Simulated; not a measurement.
Task: Charge is removed step by step from the 5s down level of Cs2+, starting from [Kr] 4d10 5s(up 1, down 1) 5p5. Method: scalar-relativistic Kohn-Sham, PBE, spin-polarised, spherical densities, point nucleus; open shells are filled with parallel spins first (spin-orbit coupling, left out, can overturn this in heavy ions); computed with a radial shooting solver on a logarithmic mesh with Libxc functionals. At the starting occupation the eigenvalue is -42.214 eV. Estimate the energy to remove one whole electron from this level, the eigenvalue at the end, and how far E(n) bends from a straight line.

Result: Delta-SCF 47.915 eV; final eigenvalue -53.716 eV; the deviation from the straight line is -1.438 eV at 0.5 electron removed, the largest on the grid computed. Slater's transition state (half an electron removed) gives 47.906 eV. Integrating minus the eigenvalue over the occupation (Janak's theorem) gives 47.926 eV. In this scalar-relativistic scheme the density is built from large components alone, so the theorem holds only approximately. The mean slope of the eigenvalue, de/dn, is 11.5 eV per electron.

Cost: 9 timed runs behind this took 0.22 s of wall time each, on one thread (processor not recorded).
